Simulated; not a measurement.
`[SiH3]CSSS` + `[OH][Sc]([F])[Cl]` → `[F][Sc]([Cl])[O][SiH3]` + `CSSS`  (ligand exchange at the Si–C bond)

Calculated with an electronic-structure code (gas phase, PBE0-D4/def2-TZVP geometries, no zero-point term in ΔE). CBS: MP2 limit from def2 TZ/QZ plus the TZ coupled-cluster correction, frozen cores. Functionals use def2-TZVPP. For Sc outer-core shells are correlated without core-valence functions, which leaves a few kJ/mol of doubt a bond. Scalar relativity is left out up to krypton. Each species was taken in one conformer, which may not be the lowest.

`[SiH3]CSSS`:

Z-matrix (Å, degrees):
```
Si
C 1 1.883
H 1 1.483 2 110.7
H 1 1.484 2 108.7 3 120.6
H 1 1.489 2 109.3 3 -120.1
S 2 1.812 1 113.5 3 -59.4
H 2 1.093 1 113.2 3 65.7
H 2 1.095 1 109.3 3 -175.5
S 6 2.027 2 104.0 1 68.0
S 9 2.056 6 107.3 2 81.9
H 10 1.347 9 98.0 6 -92.8
```

`[OH][Sc]([F])[Cl]`:

Cartesian coordinates in Å:
```
O 0.062 -0.723 1.115
Sc -0.101 0.293 -0.409
F -1.715 1.090 -0.763
Cl 1.673 0.575 -1.862
H 0.080 -1.235 1.919
```

`[F][Sc]([Cl])[O][SiH3]`:

```xyz
8

F    -1.934   -2.587    0.021
Sc   -0.994   -1.345   -0.941
Cl   -0.982   -1.367   -3.246
O    -0.041   -0.052    0.002
Si    0.794    1.078    0.845
H    -0.029    1.572    1.981
H     1.138    2.223   -0.038
H     2.047    0.479    1.377
```

`CSSS`:

```xyz
8

C     0.071    1.435    0.245
S    -0.287   -0.027    1.235
S     0.866   -1.453    0.366
S    -0.121   -2.121   -1.309
H     1.136    1.662    0.262
H    -0.486    2.258    0.698
H    -0.274    1.291   -0.779
H    -0.904   -3.045   -0.719
```

```tsv
species	r2SCAN-D4 energy (Eh)
`[SiH3]CSSS`	-1525.72645
`[OH][Sc]([F])[Cl]`	-1396.77796
`[F][Sc]([Cl])[O][SiH3]`	-1687.49449
`CSSS`	-1235.05372
```

(1) Work out ΔE.

Largest T1 diagnostic among the species: 0.016.

## Answers

(1) ΔE = (-1687.49449) + (-1235.05372) − (-1525.72645) − (-1396.77796) = -0.04380 Eh = -115.0 kJ/mol. CCSD(T)/CBS gives -117.0 kJ/mol.

The D4 term adds +8.1 kJ/mol with B3LYP and +4.5 kJ/mol with PBE0; it sums over pairs of atoms, weighted by their polarisabilities, and B3LYP, whose exchange is more repulsive, gets the larger term. From PBE to PBE0 (25 % exact exchange), in def2-TZVPP and without D4, ΔE moves by −5.3 kJ/mol. In def2-TZVPP, CCSD(T) changes the Hartree–Fock value by +28.6 kJ/mol (the triples alone add +4.2 kJ/mol) and MP2 changes it by +29.4 kJ/mol.

B3LYP here is the variant with VWN-RPA as its local correlation; programs differ in this.

Wall times of runs on species here (5 to 11 atoms): PBE0-D4/def2-TZVPP single point (4 runs), 1.9 to 5.5 s each on 2 to 4 threads; r2SCAN-D4/def2-TZVPP single point (4 runs), 4.1 to 7.5 s each on 2 to 4 threads; PBE0-D4/def2-TZVP relaxation (4 runs), 26 to 60 s each on 2 to 4 threads, plus one NVIDIA H100 GPU for one of the runs; PBE0-D4/def2-TZVP vibrational analysis (3 runs), 45 s to 2.3 min each on 2 to 4 threads, plus one NVIDIA H100 GPU for one of the runs; CCSD(T)/def2-TZVPP single point (4 runs), 5.5 s to 4.4 min each on 2 to 4 threads, plus one NVIDIA H100 GPU for one of the runs. They ran on AMD EPYC 7R13 or Arm Neoverse V1 (where recorded). Some hosts and some GPUs were shared with other jobs. The program was a development build.
